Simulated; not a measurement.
The numbers below are computed, except where a source is named.
Charge is removed step by step from the 4s level of Sg, starting from [Rn] 5f14 6d4 7s2. Level of theory: scalar-relativistic Kohn-Sham, PBE, spin-unpolarised, spherical densities, point nucleus (a radial shooting solver on a logarithmic mesh with Libxc functionals).

[
 {"removed (e)": "0", "E - E(0) (eV)": "0.000", "eigenvalue (eV)": "-2399.9", "E minus straight line (eV)": "0.000"},
 {"removed (e)": "0.125", "E - E(0) (eV)": "299.71", "eigenvalue (eV)": "-2405.5", "E minus straight line (eV)": "-2.506"},
 {"removed (e)": "0.25", "E - E(0) (eV)": "600.12", "eigenvalue (eV)": "-2411.1", "E minus straight line (eV)": "-4.308"},
 {"removed (e)": "0.375", "E - E(0) (eV)": "901.25", "eigenvalue (eV)": "-2416.8", "E minus straight line (eV)": "-5.401"},
 {"removed (e)": "0.5", "E - E(0) (eV)": "1203.1", "eigenvalue (eV)": "-2422.6", "E minus straight line (eV)": "-5.777"},
 {"removed (e)": "0.625", "E - E(0) (eV)": "1505.6", "eigenvalue (eV)": "-2428.4", "E minus straight line (eV)": "-5.430"},
 {"removed (e)": "0.75", "E - E(0) (eV)": "1808.9", "eigenvalue (eV)": "-2434.2", "E minus straight line (eV)": "-4.355"},
 {"removed (e)": "0.875", "E - E(0) (eV)": "2113.0", "eigenvalue (eV)": "-2440.1", "E minus straight line (eV)": "-2.547"},
 {"removed (e)": "1", "E - E(0) (eV)": "2417.7", "eigenvalue (eV)": "-2446.1", "E minus straight line (eV)": "0.000"}
]

Removing the whole electron costs 2417.7 eV by Delta-SCF, against 2399.9 eV from minus the eigenvalue at the starting occupation. Slater's transition state (half an electron removed) gives 2422.6 eV. Integrating minus the eigenvalue over the occupation (Janak's theorem) gives 2422.7 eV. In this scalar-relativistic scheme the density is built from large components alone, so the theorem holds only approximately. The mean slope of the eigenvalue, de/dn, is 46.2 eV per electron.

Timing: 9 timed runs behind this took 0.16 to 0.17 s of wall time each (median 0.16 s), on one thread (processor not recorded).
